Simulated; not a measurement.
All-electron atom: W V in [Xe] 4f14 5d2.

Calculated with a radial shooting solver on a logarithmic mesh with Libxc functionals: scalar-relativistic Kohn-Sham, SCAN, spin-polarised, spherical densities, finite nucleus; open shells are filled with parallel spins first (spin-orbit coupling, left out, can overturn this in heavy ions); meta-GGA in the generalised Kohn-Sham scheme; Fermi nuclear charge, rms radius 5.3658 fm.

Energy parts (eV):
total: -439171.14
kinetic: 483773.41
electron-nucleus: -1082688.47
Hartree: 168526.93
exchange-correlation: -8783.02

Orbitals (lengths in bohr, moments of r in powers of bohr; <r^-3> diverges for s and p1/2):
orbital  occ.  eigenvalue (eV)  <r^-3>   <1/r>       <r^4>
1s up       1        -69604.13       -   87.05   5.825e-07
1s down     1        -69604.13       -   87.05   5.825e-07
2s up       1        -12076.24       -   20.38  0.00008748
2s down     1        -12076.15       -   20.38  0.00008749
2p up       3        -10563.80   19760   18.45  0.00006879
2p down     3        -10563.71   19760   18.45  0.00006879
3s up       1        -2826.373       -   7.552    0.003207
3s down     1        -2826.358       -   7.552    0.003207
3p up       3        -2375.637    4412   6.966    0.003459
3p down     3        -2375.613    4412   6.966    0.003459
3d up       5        -1856.343   565.1   6.573    0.002686
3d down     5        -1856.275   565.1   6.573    0.002686
4s up       1        -623.2192       -   3.200     0.07526
4s down     1        -623.0741       -   3.200     0.07521
4p up       3        -474.6897    1021   2.911      0.1003
4p down     3        -474.5448    1021   2.911      0.1002
4d up       5        -285.7847   112.4   2.589      0.1482
4d down     5        -285.5972   112.4   2.590      0.1477
4f up       7         -77.3359   19.08   2.086      0.4890
4f down     7         -76.9762   19.20   2.093      0.4677
5s up       1        -124.1405       -   1.255       2.332
5s down     1        -122.9317       -   1.260       2.292
5p up       3         -87.2355   151.0   1.068       4.284
5p down     3         -85.6840   153.8   1.077       4.143
5d up       2         -44.2942   9.946  0.7722       15.56

The highest occupied level is 5d up at -44.294 eV. The spin density at the nucleus is -6.265 e/bohr^3 (1s -0.151, 2s -0.276, 3s 0.238, 4s 1.070, 5s -7.147). For comparison, the ionisation energy in NIST's Atomic Spectra Database is 51.6 eV (semi-empirical). In exact Kohn-Sham theory the highest level is minus the ionisation energy, but local and semilocal functionals leave it too shallow, through self-interaction and a potential that decays too fast; potentials with the right tail come closer. Summed over all electrons, <r^2> = 31.08 bohr^2, which gives a Langevin (diamagnetic) susceptibility term of -24.6 x 10^-6 cm^3/mol. The electron density at the nucleus is 1.515e+06 e/bohr^3 (large components only).

Empty levels of this run are not shown, since the potential may be unsettled where no density lies.

Time and hardware: the run behind this took 0.23 s on one thread (processor not recorded).
